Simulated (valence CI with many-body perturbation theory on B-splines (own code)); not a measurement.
## E1 line list for Ac⁵⁵⁺

Computed by relativistic CI+MBPT: six valence electrons over a frozen Dirac-Fock core [Ar] 3d10, a basis of 9 s, 9 p, 8 d, 6 f, 3 g, 1 h functions for each j, with the one-electron correlation potential Σ1, the two-electron term Σ2, the three-electron term Σ3, Breit, model QED; selected CI, second order for the rest, scaled by the run's own slope (own B-spline code, finite nucleus).

The last digits are not significant, and no measured levels were compared; by estimate large intervals hold to a few tenths of a per cent, small ones and those within an open d or f shell to about a per cent. Among the levels kept, up to 630 cm⁻¹ of a level comes from second order outside the variational space, and about a tenth of that is noise between levels of different J, which matters for small intervals.

Lines 51 to 100 of 164 in falling wavelength, among levels below 534.16 eV, chosen from the strongest by gf and those to the six lowest levels. Wavelengths and rates use the calculated energies. Electric multipoles are in the length gauge with retardation, E1 and E2 with the static RPA response of the core. Weak lines are less certain than strong ones. Lines between different terms over intervals too small for the method are left out, as are lines whose strength nearly cancels. The highest levels of a list are the least certain.

Levels are named by their leading jj configuration (3d3/2^4 stands for four electrons in 3d with j = 3/2), which in mixed levels can hold well under half, so a name can repeat and another be missing. Letters in brackets count levels of one name in rising energy.

| λ vac (nm) | Upper | Lower | A (s⁻¹) | log gf | Branch % |
| --- | --- | --- | --- | --- | --- |
| 8.929 | (4s^2 4p1/2^2 4d3/2^2) J=2 | (4s^2 4p1/2^2 4p3/2 4d5/2) J=3 | 1.61e+08 | -3.02 | 0.2 |
| 8.887 | (4s 4p1/2^2 4p3/2^3) J=2 | (4s^2 4p1/2 4p3/2^3) J=2 | 1.90e+10 | -0.95 | 1.4 |
| 8.542 | (4s 4p1/2^2 4p3/2^3) J=2 | (4s^2 4p1/2 4p3/2^3) J=1 | 2.44e+10 | -0.87 | 1.7 |
| 8.508 | (4s^2 4p1/2^2 4d3/2^2) J=0 | (4s^2 4p1/2^2 4p3/2 4d5/2) J=1 | 4.72e+07 | -4.29 | 0.1 |
| 8.140 | (4s^2 4p1/2^2 4d3/2^2) J=2 | (4s^2 4p1/2^2 4p3/2 4d5/2) J=2 | 4.09e+07 | -3.69 | 0.1 |
| 7.956 | (4s 4p1/2^2 4p3/2^3) J=1 | (4s^2 4p1/2 4p3/2^3) J=2 | 6.08e+10 | -0.76 | 2.3 |
| 7.679 | (4s 4p1/2^2 4p3/2^3) J=1 | (4s^2 4p1/2 4p3/2^3) J=1 | 1.30e+10 | -1.46 | 0.5 |
| 6.304 | (4s^2 4p1/2 4p3/2^2 4d3/2) J=2 [a] | (4s^2 4p1/2 4p3/2^3) J=2 | 6.22e+09 | -1.73 | 38.1 |
| 6.300 | (4s^2 4p1/2 4p3/2^2 4d3/2) J=1 [a] | (4s^2 4p1/2 4p3/2^3) J=2 | 2.14e+10 | -1.42 | 8.8 |
| 6.279 | (4s^2 4p1/2^2 4d3/2 4d5/2) J=3 | (4s^2 4p1/2^2 4p3/2 4d5/2) J=3 | 7.45e+09 | -1.51 | 1.8 |
| 6.276 | (4s^2 4p1/2^2 4d3/2 4d5/2) J=2 | (4s^2 4p1/2^2 4p3/2 4d5/2) J=1 | 1.00e+10 | -1.53 | 1.9 |
| 6.174 | (4s^2 4p1/2^2 4d3/2 4d5/2) J=1 | (4s^2 4p1/2^2 4p3/2 4d5/2) J=1 | 6.73e+09 | -1.94 | 1.1 |
| 6.165 | (4s^2 4p1/2^2 4d3/2 4d5/2) J=4 | (4s^2 4p1/2^2 4p3/2 4d5/2) J=3 | 4.35e+09 | -1.65 | 1.8 |
| 6.154 | (4s^2 4p1/2^2 4p3/2 4d3/2) J=1 | (4s^2 4p1/2^2 4p3/2^2) J=0 | 1.49e+10 | -1.60 | 26.2 |
| 6.145 | (4s^2 4p1/2 4p3/2^2 4d3/2) J=3 [a] | (4s^2 4p1/2 4p3/2^3) J=2 | 7.33e+09 | -1.54 | 10.4 |
| 6.128 | (4s^2 4p1/2 4p3/2^2 4d3/2) J=2 [a] | (4s^2 4p1/2 4p3/2^3) J=1 | 1.62e+09 | -2.34 | 10.0 |
| 6.125 | (4s^2 4p1/2 4p3/2^2 4d3/2) J=1 [a] | (4s^2 4p1/2 4p3/2^3) J=1 | 6.29e+09 | -1.97 | 2.6 |
| 6.115 | (4s^2 4p1/2^2 4d3/2 4d5/2) J=2 | (4s^2 4p1/2^2 4p3/2 4d5/2) J=3 | 1.34e+10 | -1.42 | 2.5 |
| 6.100 | (4s^2 4p1/2 4p3/2^2 4d3/2) J=0 | (4s^2 4p1/2 4p3/2^3) J=1 | 4.51e+10 | -1.60 | 99.7 |
| 5.989 | (4s^2 4p1/2^2 4d3/2^2) J=2 | (4s^2 4p1/2^2 4p3/2 4d3/2) J=3 | 2.03e+10 | -1.26 | 28.5 |
| 5.974 | (4s^2 4p1/2^2 4d3/2^2) J=2 | (4s^2 4p1/2^2 4p3/2 4d3/2) J=1 | 2.49e+10 | -1.18 | 35.0 |
| 5.953 | (4s^2 4p1/2^2 4p3/2 4d3/2) J=2 | (4s^2 4p1/2^2 4p3/2^2) J=2 | 2.43e+10 | -1.19 | 100.0 |
| 5.878 | (4s^2 4p1/2^2 4d3/2 4d5/2) J=3 | (4s^2 4p1/2^2 4p3/2 4d5/2) J=2 | 1.83e+10 | -1.18 | 4.3 |
| 5.838 | (4s^2 4p1/2^2 4d3/2^2) J=2 | (4s^2 4p1/2^2 4p3/2 4d3/2) J=2 | 2.57e+10 | -1.18 | 36.1 |
| 5.818 | (4s^2 4p1/2^2 4p3/2 4d3/2) J=1 | (4s^2 4p1/2^2 4p3/2^2) J=2 | 4.19e+10 | -1.19 | 73.8 |
| 5.804 | (4s^2 4p1/2^2 4p3/2 4d3/2) J=3 | (4s^2 4p1/2^2 4p3/2^2) J=2 | 4.46e+09 | -1.80 | 100.0 |
| 5.789 | (4s^2 4p1/2 4p3/2^2 4d3/2) J=2 [b] | (4s^2 4p1/2 4p3/2^3) J=2 | 6.87e+09 | -1.76 | 2.4 |
| 5.740 | (4s^2 4p1/2^2 4d3/2 4d5/2) J=3 | (4s^2 4p1/2^2 4p3/2 4d5/2) J=4 | 1.52e+10 | -1.28 | 3.6 |
| 5.734 | (4s^2 4p1/2^2 4d3/2 4d5/2) J=2 | (4s^2 4p1/2^2 4p3/2 4d5/2) J=2 | 5.33e+08 | -2.88 | 0.1 |
| 5.649 | (4s^2 4p1/2^2 4d3/2 4d5/2) J=1 | (4s^2 4p1/2^2 4p3/2 4d5/2) J=2 | 2.93e+10 | -1.38 | 4.6 |
| 5.646 | (4s^2 4p1/2^2 4d3/2^2) J=0 | (4s^2 4p1/2^2 4p3/2 4d3/2) J=1 | 9.29e+10 | -1.35 | 100.0 |
| 5.644 | (4s^2 4p1/2^2 4d3/2 4d5/2) J=4 | (4s^2 4p1/2^2 4p3/2 4d5/2) J=4 | 4.09e+10 | -0.75 | 17.1 |
| 5.640 | (4s^2 4p1/2 4p3/2^2 4d3/2) J=2 [b] | (4s^2 4p1/2 4p3/2^3) J=1 | 1.37e+09 | -2.49 | 0.5 |
| 5.590 | (4s^2 4p1/2^2 4p3/2 4f5/2) J=2 | (4s^2 4p1/2^2 4p3/2 4d5/2) J=1 | 1.75e+09 | -2.39 | 0.3 |
| 5.575 | (4s^2 4p1/2^2 4p3/2 4f5/2) J=3 | (4s^2 4p1/2^2 4p3/2 4d5/2) J=3 | 9.72e+09 | -1.50 | 1.6 |
| 5.530 | (4s^2 4p1/2^2 4p3/2 4f5/2) J=1 | (4s^2 4p1/2^2 4p3/2 4d5/2) J=1 | 6.59e+09 | -2.04 | 1.3 |
| 5.508 | (4s^2 4p1/2 4p3/2^2 4d3/2) J=3 [b] | (4s^2 4p1/2 4p3/2^3) J=2 | 1.20e+09 | -2.42 | 0.0 |
| 5.463 | (4s^2 4p1/2 4p3/2^2 4d3/2) J=2 [c] | (4s^2 4p1/2 4p3/2^3) J=2 | 1.25e+09 | -2.55 | 0.0 |
| 5.462 | (4s^2 4p1/2^2 4p3/2 4f5/2) J=2 | (4s^2 4p1/2^2 4p3/2 4d5/2) J=3 | 8.17e+09 | -1.74 | 1.5 |
| 5.417 | (4s^2 4p1/2 4p3/2^2 4d3/2) J=1 [b] | (4s^2 4p1/2 4p3/2^3) J=2 | 9.23e+09 | -1.91 | 0.1 |
| 5.348 | (4s^2 4p1/2^2 4p3/2 4f5/2) J=4 | (4s^2 4p1/2^2 4p3/2 4d5/2) J=3 | 7.74e+09 | -1.52 | 1.0 |
| 5.331 | (4s^2 4p1/2 4p3/2^2 4d3/2) J=2 [c] | (4s^2 4p1/2 4p3/2^3) J=1 | 3.50e+08 | -3.13 | 0.0 |
| 5.287 | (4s^2 4p1/2 4p3/2^2 4d3/2) J=1 [b] | (4s^2 4p1/2 4p3/2^3) J=1 | 3.35e+09 | -2.38 | 0.0 |
| 5.257 | (4s^2 4p1/2^2 4p3/2 4f5/2) J=3 | (4s^2 4p1/2^2 4p3/2 4d5/2) J=2 | 1.64e+09 | -2.32 | 0.3 |
| 5.207 | (4s^2 4p1/2 4p3/2^2 4d3/2) J=1 [c] | (4s^2 4p1/2 4p3/2^3) J=2 | 1.36e+08 | -3.78 | 0.0 |
| 5.156 | (4s^2 4p1/2^2 4p3/2 4f5/2) J=2 | (4s^2 4p1/2^2 4p3/2 4d5/2) J=2 | 4.94e+09 | -2.01 | 0.9 |
| 5.146 | (4s^2 4p1/2^2 4p3/2 4f5/2) J=3 | (4s^2 4p1/2^2 4p3/2 4d5/2) J=4 | 2.18e+08 | -3.22 | 0.0 |
| 5.112 | (4s^2 4p1/2^2 4p3/2 4f7/2) J=3 | (4s^2 4p1/2^2 4p3/2 4d5/2) J=3 | 4.29e+10 | -0.93 | 12.5 |
| 5.110 | (4s^2 4p1/2^2 4p3/2 4f7/2) J=4 | (4s^2 4p1/2^2 4p3/2 4d5/2) J=3 | 8.15e+09 | -1.54 | 1.7 |
| 5.105 | (4s^2 4p1/2^2 4p3/2 4f5/2) J=1 | (4s^2 4p1/2^2 4p3/2 4d5/2) J=2 | 6.07e+09 | -2.15 | 1.2 |

Time and hardware: the run behind this took 15 min of wall time on one thread of Intel Xeon at 2.3 GHz. The host was shared with other jobs.
